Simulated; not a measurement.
Values are calculated unless marked as measured or tabulated.
Kinetic energies: the exact non-interacting value of the Kohn-Sham orbitals and orbital-free approximations, as 100 (|E| - |E exact|)/|E exact|, negative where the magnitude is too small. Species: Ca+ [Ar] 4s1; O+ [He] 2s2 2p3; H 1s1; Cm3+ [Rn] 5f7. Level of theory: non-relativistic Kohn-Sham, PBE, spin-polarised, spherical densities, point nucleus (a radial shooting solver on a logarithmic mesh with Libxc functionals). Every spin shell is full or empty, so the densities are truly spherical. Functionals are evaluated on that one density, not self-consistently.

functional,Ca+,O+,H,Cm3+
exact (hartree),676.466,74.3334,0.494812,28390.5
Thomas-Fermi,-6.94,-8.93,-8.99,-4.34
TF + vW,+49.75,+69.73,+91.01,+28.96
TF + vW/5,+4.40,+6.80,+11.01,+2.32
LC94,+0.09,+0.13,+1.69,+0.04
revAPBEK,+0.52,+0.82,+2.46,+0.19
Perdew 92,-0.63,-0.17,+2.14,-0.63
PG1,+22.46,+36.59,+54.24,+11.58
DePristo-Kress,+0.02,-0.61,+1.98,-0.19
Ernzerhof,-0.11,+1.20,+5.74,-0.45

Run times: 4 timed runs behind this needed 0.07 to 0.34 s of wall time each, on one thread (processor not recorded).
